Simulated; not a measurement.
Results of a calculation; reference values are marked as such.
Ac2+, 87 electrons, occupied as [Rn] 7s1.

Level of theory: Dirac Kohn-Sham, PBE, spin-unpolarised, spherical densities, point nucleus (a radial shooting solver on a logarithmic mesh with Libxc functionals).

Energy parts (hartree):
part                       energy
total                 -25785.4568
kinetic                31102.8988
electron-nucleus      -66080.3007
Hartree                 9642.1082
exchange-correlation    -450.1630

Orbitals (lengths in bohr, moments of r in powers of bohr; <r^-3> diverges for s and p1/2; r(max) is where P^2 peaks):
orbital	occ.	eigenvalue (hartree)	<r^-3>	r(max)	small-component weight
1s1/2	2	-3928.696	-	0.008600	1.18e-01
2s1/2	2	-724.8840	-	0.05100	2.77e-02
2p1/2	2	-698.0718	-	0.03671	2.78e-02
2p3/2	4	-578.5839	31330	0.04527	2.38e-02
3s1/2	2	-181.1058	-	0.1438	9.44e-03
3p1/2	2	-168.9708	-	0.1334	9.39e-03
3p3/2	4	-141.6852	7660	0.1504	8.21e-03
3d3/2	4	-122.3064	1358	0.1160	8.11e-03
3d5/2	6	-116.6807	1065	0.1206	7.81e-03
4s1/2	2	-45.37974	-	0.3208	3.37e-03
4p1/2	2	-39.97703	-	0.3172	3.27e-03
4p3/2	4	-32.98776	1980	0.3507	2.82e-03
4d3/2	4	-24.33496	326.2	0.3393	2.61e-03
4d5/2	6	-23.04003	249.2	0.3491	2.50e-03
4f5/2	6	-11.70254	59.81	0.3000	2.16e-03
4f7/2	8	-11.37641	56.21	0.3043	2.11e-03
5s1/2	2	-10.13140	-	0.6750	1.04e-03
5p1/2	2	-8.10111	-	0.6978	9.45e-04
5p3/2	4	-6.53373	441.8	0.7699	7.96e-04
5d3/2	4	-3.58169	58.19	0.8439	6.11e-04
5d5/2	6	-3.35482	43.84	0.8684	5.79e-04
6s1/2	2	-1.99541	-	1.464	2.44e-04
6p1/2	2	-1.42881	-	1.609	1.93e-04
6p3/2	4	-1.17481	69.89	1.798	1.55e-04
6d3/2	0	-0.53701	5.499	2.409	7.58e-05
6d5/2	0	-0.51580	4.103	2.495	7.10e-05
7s1/2	1	-0.53802	-	3.407	4.99e-05
7p1/2	0	-0.40689	-	3.981	3.69e-05
7p3/2	0	-0.36479	12.08	4.403	3.17e-05

The highest occupied level is 7s1/2 at -14.640 eV. For comparison, the ionisation energy in NIST's Atomic Spectra Database is 17.44 eV (semi-empirical). In exact Kohn-Sham theory the highest level is minus the ionisation energy, but local and semilocal functionals leave it too shallow, through self-interaction and a potential that decays too fast; potentials with the right tail come closer. The density falls to 0.001 e/bohr^3 at r = 4.54 bohr.

Beside tabulated values, note that spin-unpolarised runs miss the spin-polarisation part of the exchange energy of open shells.

The calculation behind this took 0.29 s of wall time on one thread (processor not recorded).
